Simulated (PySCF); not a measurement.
Isomers of C2H8B2. All species are isolated molecules in the gas phase. One relaxed conformer stands for each flexible species; it need not be the lowest. Strings in code marks are SMILES.

These are PBE-D3(BJ)/def2-TZVP // B3LYP-D3(BJ)/def2-TZVP (PySCF) values and carry that method's errors. Excitations are Tamm–Dancoff values on a coarser integration grid. The basis has no diffuse functions, so Rydberg states are missing or too high.

```csv
species,S1–T1 gap (TDA) (eV),HOMO–LUMO gap (eV),S1 oscillator strength,HOMO (eV)
`B(B)(C)C`,0.76,3.90,0.012,-6.35
`CBBC` (C–B–B–C torsion 90°),0.75,4.27,0.004,-6.21
`BCCB`,0.44,4.79,0.010,-7.32
`BC(B)C`,0.70,4.53,0.017,-7.36
```
